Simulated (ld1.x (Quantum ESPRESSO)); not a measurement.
**Zn: ultrasoft pseudisation with PBE, scalar-relativistic reference atom.**

* Element: Zn (Z = 30)
* Generator: ld1.x (Quantum ESPRESSO) 7.5
* Type: ultrasoft
* Functional: PBE
* Relativity: scalar-relativistic
* Frozen core: [Ar]
* Valence charge: 12
* Reference configuration: 3d10 4s2 4p0
* Partial waves: 4s (bound): rcut 2.05, rcutus 2.40 bohr; 4s channel at 2.05 Ry: rcut 2.05, rcutus 2.40 bohr; 4p (bound, empty): rcut 2.35, rcutus 3.20 bohr; 4p channel at 0.65 Ry: rcut 2.35, rcutus 3.20 bohr; 3d (bound): rcut 0.50, rcutus 0.65 bohr; 3d channel at 2.9 Ry: rcut 0.50, rcutus 0.65 bohr
* Local potential: all-electron potential smoothed inside 0.50 bohr (lloc = -1)
* Core correction: a·sin(br)/r model core, default radius (core density twice the valence density)
* Augmentation charge: PSQ, inside the norm-conserving radii

All-electron outer shells of the reference configuration (PBE, scalar-relativistic, ld1.x):

| shell | level (eV) | outermost node (bohr) | outermost maximum (bohr) |
| --- | --- | --- | --- |
| 3s | -129.23 | 0.28 | 0.59 |
| 3p | -83.40 | 0.25 | 0.59 |
| 3d | -10.14 | – | 0.57 |
| 4s | -5.98 | 0.85 | 2.09 |
| 4p | -1.12 | 0.92 | 3.08 |

(1) Does the generator finish with these settings?

## Answers

(1) No. ld1.x (Quantum ESPRESSO) 7.5 stopped with "chargeps: negative rho": the spherical valence density built from the smooth waves and the augmentation charge turned negative at some radius.

Timing: the calculation behind this lasted 0.14 s of wall time on one thread (processor not recorded).
